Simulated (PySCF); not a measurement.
**Electron correlation in Sr (strontium, neutral)**

[Kr] 5s1 6s1, high-spin 3S determinant (an excited configuration). Computed with PySCF 2.14 in aug-cc-pVQZ-X2C (9s8p6d3f2g, 102 functions), with scalar relativity by spin-free X2C-1e. Frozen: [Kr]; 2 electrons correlated.

With two correlated electrons CCSD is exact within the correlated space (frozen core and kept virtual orbitals).

```csv
level,correlation energy (mhartree)
CCSD,-4.47
```

Diagnostics: T1 = 0.027, D1 = 0.0539, largest double amplitude 0.062.

The outer electron is Rydberg-like, and this basis confines it to a smaller radius and binds it less than a complete one would.

Cost of the coupled-cluster step: about 12 core-seconds, for 2 correlated electrons.
